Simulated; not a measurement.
`BN[SiH2]C` + `[NH2][ZnH]` → `C[SiH2][NH][ZnH]` + `BN` at 298.15 K and 1 bar (ligand exchange at the Si–N bond).

Gas-phase electronic energies from the program, PBE0-D4/def2-TZVP geometries. CCSD(T)/CBS adds triple-zeta CCSD(T) − MP2 to the extrapolated MP2 energy (def2 sets, frozen cores). This one scheme is used for every species. Scalar relativity is left out up to krypton. One conformer a species, not always the lowest.

```tsv
species	CCSD(T)/CBS energy (Eh)	H − E (kJ/mol)	S (J/(mol·K))
`BN[SiH2]C`	-411.50828	262.7	332.6
`[NH2][ZnH]`	-1834.88092	93.2	261.0
`C[SiH2][NH][ZnH]`	-2164.46335	220.6	357.3
`BN`	-81.93499	137.2	228.1
```

H − E and S are ideal-gas, rigid-rotor, harmonic terms from PBE0-D4/def2-TZVP, for one conformer and one mirror image of each species. 1 Eh = 2625.50 kJ/mol, R = 8.31446 J/(mol·K).

Task: By hand: ΔE, ΔH, ΔS and ΔG.

Result: ΔE = (-2164.46335) + (-81.93499) − (-411.50828) − (-1834.88092) = -0.00914 Eh = -24.0 kJ/mol. Δ(H − E) = 220.6 + 137.2 − 262.7 − 93.2 = 1.9, so ΔH = -22.1 kJ/mol. ΔS = 357.3 + 228.1 − 332.6 − 261.0 = -8.2 J/(mol·K). ΔG = -22.1 − 298.15 × (-8.2)/1000 = -19.7 kJ/mol.

Task: By hand: the equilibrium constant, and the temperature at which ΔG would vanish if ΔH and ΔS stayed fixed.

Result: log₁₀ K = −ΔG/(RT ln 10) = 3.5. ΔG = 0 at ΔH/ΔS = 2695 K, far beyond where these terms or the molecules hold.

The number of gas molecules stays the same, so ΔS is small and ΔH decides. A doubt of 5 kJ/mol in ΔE shifts log₁₀ K by 0.9 here. Other conformers and mirror images would add mixing entropy, several J/(mol·K) or more a flexible species. Modes under 60 cm⁻¹, often nearly free rotors, make the harmonic entropy too high. These are equilibria of isolated gas molecules and say nothing of rates. Largest T1 diagnostic: 0.016 (customary marks: 0.02 for closed shells, 0.045 for open ones).

Wall-clock times of runs on species here (5 to 12 atoms): PBE0-D4/def2-TZVP relaxation (4 runs), 3.3 to 52 s each; PBE0-D4/def2-TZVP vibrational analysis (4 runs), 9 s to 3.8 min each. They ran on 2 to 4 threads of Intel Xeon Platinum 8488C (where recorded). Some hosts were shared with other jobs. The program was a development build.
